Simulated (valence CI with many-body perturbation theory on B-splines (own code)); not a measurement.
**Md³⁰⁺: E2, M1 decay**

Method: configuration interaction combined with many-body perturbation theory (CI+MBPT): three valence electrons over a frozen Dirac-Fock core [Xe] 4f14, a basis of 7 s, 7 p, 8 d, 6 f, 4 g, 1 h functions for each j, with the one-electron correlation potential Σ1, the two-electron term Σ2, the three-electron term Σ3, Breit, model QED; selected CI, second order for the rest, scaled by the run's own slope (own B-spline code, finite nucleus).

The last digits are not significant, and no measured levels were compared; by estimate large intervals hold to a few tenths of a per cent, small ones and those within an open d or f shell to about a per cent. The list stops below the first excitations out of the core.

Lines 1 to 50 of 53 in falling wavelength, among levels below 822920 cm⁻¹, chosen from the decays that carry over 1 % of a level's rate. Wavelengths and rates use the calculated energies. Electric multipoles are in the length gauge, E1 and E2 with the static RPA response of the core. S is in atomic units (e²a₀⁴ for E2 and M2, e²a₀⁶ for E3), for M1 in squared Bohr magnetons. Weak lines are less certain than strong ones. Lines between different terms over intervals too small for the method are left out, as are lines whose strength nearly cancels. The highest levels of a list are the least certain.

Levels are named by their leading jj configuration (3d3/2^4 stands for four electrons in 3d with j = 3/2), which in mixed levels can hold well under half, so a name can repeat and another be missing. Letters in brackets count levels of one name in rising energy.

```csv
λ vac (nm),Upper,Lower,Type,A (s⁻¹),S (a.u.)
437.3,(5d3/2^2 5d5/2) J=7/2,(5d3/2^2 5d5/2) J=5/2 [a],M1,1.39e+02,3.46e+00
426.9,(5d3/2^2 5d5/2) J=9/2,(5d3/2^2 5d5/2) J=5/2 [a],E2,1.08e-04,1.37e-03
203.0,(5d3/2^2 5d5/2) J=5/2 [b],(5d3/2^2 5d5/2) J=7/2,M1,1.23e+02,2.30e-01
165.8,(5d3/2^2 5d5/2) J=5/2 [b],(5d3/2^2 5d5/2) J=3/2,M1,5.55e+02,5.63e-01
138.7,(5d3/2^2 5d5/2) J=5/2 [b],(5d3/2^2 5d5/2) J=5/2 [a],M1,1.85e+02,1.10e-01
87.41,(5d5/2^3) J=3/2,(5d3/2 5d5/2^2) J=3/2 [b],M1,4.17e+03,4.13e-01
87.10,(5d3/2 5d5/2^2) J=3/2 [a],(5d3/2^2 5d5/2) J=5/2 [b],M1,3.40e+03,3.33e-01
81.35,(5d3/2 5d5/2^2) J=5/2 [a],(5d3/2^2 5d5/2) J=5/2 [b],M1,1.80e+04,2.16e+00
73.17,(5d5/2^3) J=5/2,(5d3/2 5d5/2^2) J=3/2 [b],M1,1.04e+04,9.03e-01
70.01,(5d3/2 5d5/2^2) J=5/2 [b],(5d3/2^2 5d5/2) J=5/2 [b],M1,2.19e+04,1.67e+00
69.42,(5d3/2 5d5/2^2) J=7/2 [b],(5d3/2^2 5d5/2) J=5/2 [b],M1,6.06e+03,6.02e-01
69.16,(5d3/2 5d5/2^2) J=7/2 [a],(5d3/2^2 5d5/2) J=7/2,M1,2.52e+04,2.48e+00
68.36,(5d5/2^3) J=9/2,(5d3/2 5d5/2^2) J=11/2,M1,5.56e+03,6.59e-01
67.65,(5d3/2^2 5d5/2) J=5/2 [a],(5d3/2^3) J=3/2,M1,7.51e+04,5.17e+00
64.46,(5d3/2 5d5/2^2) J=9/2,(5d3/2^2 5d5/2) J=9/2,M1,4.98e+04,4.94e+00
64.23,(5d3/2 5d5/2^2) J=9/2,(5d3/2^2 5d5/2) J=7/2,M1,2.91e+04,2.86e+00
63.63,(5d5/2^3) J=3/2,(5d3/2 5d5/2^2) J=5/2 [b],M1,6.13e+03,2.34e-01
62.64,(5d3/2^2 5d5/2) J=3/2,(5d3/2^3) J=3/2,M1,5.89e+04,2.15e+00
61.19,(5d3/2 5d5/2^2) J=3/2 [a],(5d3/2^2 5d5/2) J=1/2,M1,1.63e+04,5.55e-01
59.90,(5d5/2^3) J=9/2,(5d3/2 5d5/2^2) J=9/2,M1,6.27e+04,5.00e+00
59.71,(5d3/2 5d5/2^2) J=7/2 [a],(5d3/2^2 5d5/2) J=5/2 [a],M1,1.10e+05,6.94e+00
58.94,(5d3/2 5d5/2^2) J=1/2,(5d3/2^2 5d5/2) J=1/2,M1,9.62e+04,1.46e+00
58.59,(5d3/2^2 5d5/2) J=7/2,(5d3/2^3) J=3/2,E2,1.31e+02,6.46e-02
58.37,(5d3/2^2 5d5/2) J=1/2,(5d3/2^3) J=3/2,M1,2.21e+04,3.25e-01
58.37,(5d3/2^2 5d5/2) J=1/2,(5d3/2^3) J=3/2,E2,4.07e+02,4.92e-02
58.08,(5d3/2 5d5/2^2) J=5/2 [a],(5d3/2^2 5d5/2) J=7/2,M1,2.93e+03,1.28e-01
57.11,(5d3/2 5d5/2^2) J=3/2 [a],(5d3/2^2 5d5/2) J=3/2,M1,9.43e+04,2.60e+00
56.89,(5d3/2 5d5/2^2) J=11/2,(5d3/2^2 5d5/2) J=9/2,M1,3.15e+04,2.58e+00
56.47,(5d5/2^3) J=3/2,(5d3/2 5d5/2^2) J=5/2 [a],M1,5.27e+04,1.41e+00
56.17,(5d5/2^3) J=9/2,(5d3/2 5d5/2^2) J=7/2 [a],M1,8.91e+04,5.85e+00
56.11,(5d5/2^3) J=5/2,(5d3/2 5d5/2^2) J=7/2 [b],M1,1.86e+04,7.31e-01
55.88,(5d5/2^3) J=3/2,(5d3/2 5d5/2^2) J=1/2,M1,4.02e+04,1.04e+00
55.73,(5d5/2^3) J=5/2,(5d3/2 5d5/2^2) J=5/2 [b],M1,2.82e+04,1.09e+00
55.14,(5d3/2 5d5/2^2) J=1/2,(5d3/2^2 5d5/2) J=3/2,M1,6.02e+03,7.49e-02
54.58,(5d3/2 5d5/2^2) J=5/2 [a],(5d3/2^2 5d5/2) J=3/2,M1,5.46e+04,1.97e+00
54.00,(5d5/2^3) J=3/2,(5d3/2 5d5/2^2) J=3/2 [a],M1,6.22e+04,1.45e+00
53.88,(5d3/2 5d5/2^2) J=3/2 [b],(5d3/2^2 5d5/2) J=5/2 [b],M1,5.05e+04,1.17e+00
53.50,(5d3/2 5d5/2^2) J=3/2 [a],(5d3/2^2 5d5/2) J=5/2 [a],M1,4.11e+04,9.33e-01
52.06,(5d3/2 5d5/2^2) J=5/2 [b],(5d3/2^2 5d5/2) J=7/2,M1,2.49e+04,7.83e-01
51.88,(5d3/2 5d5/2^2) J=7/2 [b],(5d3/2^2 5d5/2) J=9/2,M1,1.38e+04,5.71e-01
51.73,(5d3/2 5d5/2^2) J=7/2 [b],(5d3/2^2 5d5/2) J=7/2,M1,1.72e+04,7.06e-01
51.27,(5d3/2 5d5/2^2) J=5/2 [a],(5d3/2^2 5d5/2) J=5/2 [a],M1,8.44e+03,2.53e-01
50.16,(5d5/2^3) J=5/2,(5d3/2 5d5/2^2) J=5/2 [a],M1,5.30e+04,1.49e+00
48.20,(5d5/2^3) J=5/2,(5d3/2 5d5/2^2) J=3/2 [a],M1,5.69e+04,1.42e+00
46.52,(5d3/2 5d5/2^2) J=5/2 [b],(5d3/2^2 5d5/2) J=5/2 [a],M1,2.61e+03,5.84e-02
46.26,(5d3/2 5d5/2^2) J=7/2 [b],(5d3/2^2 5d5/2) J=5/2 [a],M1,2.53e+03,7.42e-02
45.47,(5d3/2^2 5d5/2) J=5/2 [b],(5d3/2^3) J=3/2,M1,6.48e+03,1.35e-01
45.47,(5d3/2^2 5d5/2) J=5/2 [b],(5d3/2^3) J=3/2,E2,2.47e+02,2.57e-02
44.07,(5d5/2^3) J=5/2,(5d3/2 5d5/2^2) J=7/2 [a],M1,3.06e+04,5.83e-01
42.70,(5d3/2 5d5/2^2) J=3/2 [b],(5d3/2^2 5d5/2) J=1/2,M1,1.28e+03,1.48e-02
```

The calculation behind this took 62 s (wall time) on one thread of Intel Xeon at 2.3 GHz. The host was shared with other jobs, which can slow a run.
